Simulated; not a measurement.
Reactions of `BNB(C)N`.

Calculated with an electronic-structure code (gas phase, PBE0-D4/def2-TZVP geometries, no zero-point term in ΔE). CBS: MP2 limit from def2 TZ/QZ plus the TZ coupled-cluster correction, frozen cores. This one scheme is used for every species. Functionals use def2-TZVPP. Elements past krypton have def2 core potentials. For Br, Te outer-core shells are correlated without core-valence functions, which leaves a few kJ/mol of doubt a bond. Scalar relativity is left out up to krypton. Each species was taken in one conformer, which may not be the lowest.

| reaction | CCSD(T)/CBS(def2) (kJ/mol) |
| --- | --- |
| `BNB(C)N` + CH₄ → `CB(C)N` + `BN` | 78 |
| `BNB(C)N` + `OCF` → `BOCF` + `CB(N)N` | -2 |
| `BNB(C)N` + `BC(C)F` → `BC(B)(C)F` + `CB(N)N` | 131 |
| `BNB(C)N` + H₂Te → `CB(N)[TeH]` + `BN` | 19 |
| `BNB(C)N` + `COCN` → `BNCOC` + `CB(N)N` | -12 |
| `BNB(C)N` + HBr → `CB(N)Br` + `BN` | -15 |
| `BNB(C)N` → `BNBNC` | ? |
| `BNB(C)N` + NH₃ → `CB(N)N` + `BN` | ? |
| `BNB(C)N` + `CN[SiH3]` → `BN(C)[SiH3]` + `CB(N)N` | ? |
| `BNB(C)N` + `OCS` → `BSCO` + `CB(N)N` | 20 |

(1) Fill in the missing values. (Estimate.)

Largest T1 diagnostic: 0.014, for `BSCO`.

Answers

(1) The program gave: `BNB(C)N` → `BNBNC`: +88.1 kJ/mol; `BNB(C)N` + NH₃ → `CB(N)N` + `BN`: -10.5 kJ/mol; `BNB(C)N` + `CN[SiH3]` → `BN(C)[SiH3]` + `CB(N)N`: -16.1 kJ/mol.

Wall-clock times of runs on species here (2 to 13 atoms): PBE0-D4/def2-TZVPP single point (21 runs), 0.25 to 5.5 s each; PBE0-D4/def2-TZVP vibrational analysis (17 runs), 1.5 s to 3.8 min each. They ran on 2 to 4 threads of various AMD EPYC, Arm Neoverse and Intel Xeon processors (where recorded). Some hosts were shared, and the program was a development build.
